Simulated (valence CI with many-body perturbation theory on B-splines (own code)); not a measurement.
**E1 line list for Th85+**

Level of theory: valence CI with perturbative core correlation (CI+MBPT): three valence electrons over a frozen Dirac-Fock core [He], a basis of 11 s, 11 p, 9 d, 7 f, 5 g, 2 h, 1 i functions for each j, with the one-electron correlation potential Σ1 (screened to all orders), the two-electron term Σ2, the three-electron term Σ3, Breit, model QED; selected single and double excitations, second order for the rest (own B-spline code, finite nucleus).

The last digits are not significant, and no measured levels were compared; by estimate large intervals hold to a few tenths of a per cent, small ones and those within an open d or f shell to about a per cent.

Lines 151 to 200 of 269 in falling wavelength, among levels below 23108 eV, chosen from the strongest by gf and those to the six lowest levels. Wavelengths and rates use the calculated energies. Electric multipoles are in the length gauge, E1 and E2 with the static RPA response of the core. Weak lines are less certain than strong ones. Lines between different terms over intervals too small for the method are left out, as are lines whose strength nearly cancels. The highest levels of a list are the least certain.

Levels are named by their leading jj configuration (3d3/2^4 stands for four electrons in 3d with j = 3/2), which in mixed levels can hold well under half, so a name can repeat and another be missing. Letters in brackets count levels of one name in rising energy.

```csv
λ vac (nm),Upper,Lower,A (s⁻¹),S (a.u.) with core polarisation,S without
0.08375,(2s 2p3/2 3d5/2) J=3/2 [a],(2s 2p3/2^2) J=1/2,9.13e+14,1.06e-03,1.06e-03
0.08374,(2p1/2 2p3/2 3d5/2) J=3/2 [b],(2p1/2 2p3/2^2) J=1/2,3.40e+15,3.95e-03,3.95e-03
0.08371,(2p1/2 2p3/2 3d5/2) J=1/2,(2p1/2 2p3/2^2) J=1/2,3.60e+15,2.09e-03,2.09e-03
0.08360,(2s 2p1/2 3d5/2) J=3/2,(2s 2p1/2 2p3/2) J=3/2 [b],5.70e+14,6.58e-04,6.58e-04
0.08360,(2s 2p1/2 3d5/2) J=3/2,(2s 2p1/2 2p3/2) J=1/2,2.46e+15,2.84e-03,2.84e-03
0.08360,(2p1/2^2 3d5/2) J=5/2,(2p1/2^2 2p3/2) J=3/2,3.50e+15,6.06e-03,6.06e-03
0.08360,(2s 2p1/2 3d5/2) J=5/2 [b],(2s 2p1/2 2p3/2) J=3/2 [b],2.77e+15,4.79e-03,4.79e-03
0.08355,(2s 2p3/2 3d5/2) J=1/2,(2s 2p3/2^2) J=1/2,2.57e+15,1.48e-03,1.48e-03
0.08352,(2p1/2 2p3/2 3d5/2) J=5/2 [a],(2p1/2 2p3/2^2) J=5/2,1.29e+15,2.23e-03,2.23e-03
0.08341,(2p1/2 2p3/2 3d5/2) J=5/2 [b],(2p1/2 2p3/2^2) J=5/2,1.49e+15,2.55e-03,2.56e-03
0.08341,(2p1/2 2p3/2 3d5/2) J=3/2 [a],(2p1/2 2p3/2^2) J=3/2,2.33e+15,2.67e-03,2.67e-03
0.08340,(2p1/2 2p3/2 3d5/2) J=5/2 [a],(2p1/2 2p3/2^2) J=3/2,1.81e+15,3.11e-03,3.11e-03
0.08337,(2p1/2 2p3/2 3d5/2) J=7/2 [b],(2p1/2 2p3/2^2) J=5/2,5.64e+15,1.29e-02,1.29e-02
0.08330,(2s 2p1/2 3d5/2) J=5/2 [a],(2s 2p1/2 2p3/2) J=5/2,4.44e+13,7.59e-05,7.60e-05
0.08329,(2p1/2 2p3/2 3d5/2) J=5/2 [b],(2p1/2 2p3/2^2) J=3/2,3.78e+15,6.47e-03,6.47e-03
0.08323,(2p1/2^2 3p3/2) J=3/2,(2s 2p1/2 2p3/2) J=1/2,2.37e+14,2.70e-04,2.70e-04
0.08322,(2s 2p1/2 3p3/2) J=5/2,(2s^2 2p3/2) J=3/2,1.90e+14,3.25e-04,3.25e-04
0.08311,(2s 2p3/2 3d5/2) J=5/2 [b],(2s 2p3/2^2) J=3/2,5.00e+15,8.49e-03,8.50e-03
0.08311,(2s 2p1/2 3d5/2) J=7/2,(2s 2p1/2 2p3/2) J=5/2,3.56e+15,8.07e-03,8.07e-03
0.08310,(2s 2p3/2 3d5/2) J=3/2 [b],(2s 2p3/2^2) J=3/2,1.08e+15,1.22e-03,1.22e-03
0.08310,(2s 2p3/2 3d5/2) J=3/2 [b],(2s 2p3/2^2) J=1/2,2.41e+15,2.73e-03,2.73e-03
0.08306,(2s 2p1/2 3d5/2) J=5/2 [a],(2s 2p1/2 2p3/2) J=3/2 [a],3.19e+15,5.41e-03,5.41e-03
0.08304,(2s 2p1/2 3d5/2) J=3/2,(2s 2p1/2 2p3/2) J=5/2,2.81e+13,3.18e-05,3.18e-05
0.08303,(2s 2p1/2 3d5/2) J=5/2 [b],(2s 2p1/2 2p3/2) J=5/2,4.98e+14,8.44e-04,8.44e-04
0.08301,(2s 2p3/2 3d5/2) J=5/2 [a],(2s 2p3/2^2) J=5/2,2.58e+15,4.38e-03,4.38e-03
0.08298,(2s 2p3/2 3d5/2) J=7/2 [a],(2s 2p3/2^2) J=5/2,4.38e+15,9.88e-03,9.88e-03
0.08293,(2s^2 3d5/2) J=5/2,(2s^2 2p3/2) J=3/2,3.43e+15,5.80e-03,5.80e-03
0.08280,(2s 2p1/2 3d5/2) J=3/2,(2s 2p1/2 2p3/2) J=3/2 [a],1.84e+14,2.06e-04,2.06e-04
0.08279,(2s 2p1/2 3d5/2) J=5/2 [b],(2s 2p1/2 2p3/2) J=3/2 [a],2.68e+14,4.51e-04,4.51e-04
0.08279,(2p1/2 2p3/2 3p3/2) J=7/2,(2s 2p3/2^2) J=5/2,6.22e+14,1.39e-03,1.39e-03
0.08243,(2p1/2^2 3p3/2) J=3/2,(2s 2p1/2 2p3/2) J=3/2 [a],2.03e+13,2.24e-05,2.25e-05
0.08243,(2s 2p3/2 3d5/2) J=7/2 [b],(2s 2p3/2^2) J=5/2,9.32e+14,2.06e-03,2.06e-03
0.07318,(2s 2p1/2 3s) J=1/2 [a],(2s 2p1/2^2) J=1/2,7.24e+13,2.80e-05,2.79e-05
0.07310,(2s 2p3/2 3s) J=3/2 [a],(2s 2p1/2 2p3/2) J=1/2,1.15e+13,8.88e-06,8.86e-06
0.07304,(2s 2p1/2 3s) J=3/2,(2s 2p1/2^2) J=1/2,1.42e+14,1.09e-04,1.09e-04
0.07285,(2s 2p1/2 3s) J=1/2 [b],(2s 2p1/2^2) J=1/2,3.82e+13,1.46e-05,1.45e-05
0.07283,(2s 2p3/2 3s) J=5/2,(2s 2p1/2 2p3/2) J=5/2,1.04e+14,1.19e-04,1.19e-04
0.07271,(2s 2p3/2 3s) J=1/2,(2s 2p1/2 2p3/2) J=1/2,2.66e+13,1.01e-05,1.01e-05
0.07267,(2s 2p3/2 3s) J=3/2 [a],(2s 2p1/2 2p3/2) J=5/2,1.08e+14,8.21e-05,8.19e-05
0.07266,(2s 2p3/2 3s) J=3/2 [b],(2s 2p1/2 2p3/2) J=1/2,5.93e+13,4.49e-05,4.48e-05
0.07265,(2s 2p3/2 3s) J=5/2,(2s 2p1/2 2p3/2) J=3/2 [a],9.30e+13,1.06e-04,1.05e-04
0.07264,(2s^2 3s) J=1/2,(2s^2 2p1/2) J=1/2,1.54e+14,5.84e-05,5.82e-05
0.07249,(2s 2p3/2 3s) J=3/2 [a],(2s 2p1/2 2p3/2) J=3/2 [a],2.77e+13,2.09e-05,2.08e-05
0.07119,(2p1/2 2p3/2 3p1/2) J=1/2,(2s 2p1/2 2p3/2) J=1/2,2.06e+14,7.32e-05,7.32e-05
0.07117,(2p1/2 2p3/2 3p1/2) J=3/2 [a],(2s 2p1/2 2p3/2) J=1/2,5.82e+14,4.14e-04,4.14e-04
0.07112,(2p1/2 2p3/2 3p1/2) J=5/2,(2s 2p1/2 2p3/2) J=3/2 [b],8.78e+14,9.36e-04,9.35e-04
0.07112,(2s 2p1/2 3p1/2) J=1/2 [a],(2s^2 2p1/2) J=1/2,4.97e+14,1.76e-04,1.76e-04
0.07099,(2s 2p1/2 3p1/2) J=3/2,(2s^2 2p1/2) J=1/2,1.25e+15,8.79e-04,8.79e-04
0.07094,(2s 2p3/2 3p1/2) J=5/2,(2s^2 2p3/2) J=3/2,1.16e+15,1.23e-03,1.23e-03
0.07093,(2s 2p3/2 3p1/2) J=3/2 [a],(2s^2 2p3/2) J=3/2,4.50e+14,3.17e-04,3.17e-04
```

Run time: the calculation behind this took 96 s of wall time on one thread of Arm Neoverse V2. The host was shared with other jobs.
